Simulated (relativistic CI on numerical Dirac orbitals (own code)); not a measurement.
Forbidden lines of Rf69+

These numbers are calculated, not measured: Dirac-Coulomb-Breit CI, separate exchange-only KLI orbitals for each configuration, QED by a radiative potential, unscaled Slater integrals (own radial code, finite nucleus).

Configuration list (outside the closed core [Ar] 3d10): 4s²4p⁵, 4s²4p⁴4d, 4s4p⁶, 4s²4p⁴4f, 4s4p⁵4d, 4s4p⁵4f, 4s²4p³4d4f, 4s4p⁴4d², 4p⁶4d, 4p⁶4f, 4p⁵4d², 4p⁴4d³, 4p⁴4d²4f. Double excitations out of closed p, d and f shells are left out; levels of such configurations are missing from the list, as are those of other unlisted configurations, and high levels can miss mixing partners.

```
λ vac (Å)               Lower                  Upper  Type   A (s⁻¹)        gf  Branching (%)
   10.186  4s²4p⁴4d ²F7/2 [5]  4s4p⁴4d² ²H11/2 [189]    E2  7.16e+09  1.34e-03            n/a
   10.527  4s²4p⁴4d ²F7/2 [5]  4s4p⁴4d² ⁴G11/2 [167]    E2  1.87e+09  3.73e-04            n/a
   10.543  4s²4p⁴4d ⁴D3/2 [2]   4s4p⁴4d² ⁶D7/2 [165]    E2  8.15e+08  1.09e-04            n/a
   10.557  4s²4p⁴4d ⁴D5/2 [3]   4s4p⁴4d² ⁶D9/2 [166]    E2  1.03e+09  1.71e-04            n/a
   10.612  4s²4p⁴4d ⁴P1/2 [4]   4s4p⁴4d² ⁴P5/2 [164]    E2  1.40e+09  1.42e-04            n/a
   11.132  4s²4p⁴4d ⁴D5/2 [3]   4s4p⁴4d² ²D3/2 [160]    E2  2.48e+09  1.84e-04            n/a
   11.152  4s²4p⁴4d ²F7/2 [5]   4s4p⁴4d² ²D3/2 [160]    E2  3.05e+09  2.28e-04            n/a
   11.291  4s²4p⁴4d ⁴D3/2 [2]   4s4p⁴4d² ⁴D1/2 [154]    E2  5.31e+09  2.03e-04            n/a
   11.292  4s²4p⁴4d ⁴D5/2 [3]   4s4p⁴4d² ⁴F3/2 [157]    E2  3.41e+09  2.61e-04            n/a
   11.310  4s²4p⁴4d ²F7/2 [5]   4s4p⁴4d² ²G7/2 [158]    E2  3.89e+09  5.97e-04            n/a
   11.458  4s²4p⁴4d ⁴D3/2 [2]   4s4p⁴4d² ⁴P5/2 [148]    E2  1.63e+09  1.93e-04            n/a
   11.492  4s²4p⁴4d ²D3/2 [6]   4s4p⁴4d² ⁴F5/2 [155]    E2  4.09e+09  4.86e-04            n/a
   11.596  4s²4p⁴4d ²F7/2 [7]  4s4p⁴4d² ⁴G11/2 [167]    E2  3.53e+09  8.54e-04            n/a
   11.600  4s²4p⁴4d ⁴D5/2 [3]   4s4p⁴4d² ⁴F9/2 [144]    E2  2.21e+09  4.45e-04            n/a
   11.610  4s²4p⁴4d ⁴F9/2 [8]  4s4p⁴4d² ⁴H13/2 [168]    E2  3.65e+09  1.03e-03            n/a
   11.620  4s²4p⁴4d ⁴D3/2 [2]   4s4p⁴4d² ⁴F7/2 [142]    E2  2.25e+09  3.65e-04            n/a
   11.622  4s²4p⁴4d ²F7/2 [5]   4s4p⁴4d² ⁴F9/2 [144]    E2  3.94e+09  7.99e-04            n/a
   11.654  4s²4p⁴4d ²F7/2 [7]   4s4p⁴4d² ⁶D9/2 [166]    E2  1.54e+09  3.13e-04            n/a
   11.684  4s²4p⁴4d ⁴D5/2 [3]   4s4p⁴4d² ⁴F7/2 [142]    E2  1.31e+09  2.14e-04            n/a
   11.751  4s²4p⁴4d ⁴F9/2 [8]  4s4p⁴4d² ⁶G11/2 [162]    E2  1.79e+09  4.43e-04            n/a
```

Terms are leading LS components. Brackets give the number of a level in order of energy, since labels repeat. The list gives strong lines, with weight on those to low levels, among the lowest 200 of 2132 levels, so that lines to higher ones, which can be the strongest, are missing. Levels whose partners in the same complex of configurations lie outside the list can be far off, and so can their lines. Rates are taken at the computed energies, electric ones in the length gauge.

At this charge energies of transitions that change n are usually good to better than 1 %, and those within a shell (Δn = 0) to a few per cent.

LS names give the leading component of a level, which can be under half, so a name can repeat, a term be missing and a line seem to break the LS rules.

Run time: the run behind this took 1.6 s of wall time on one thread of Arm Neoverse V2. The host was shared, so the time is rough.
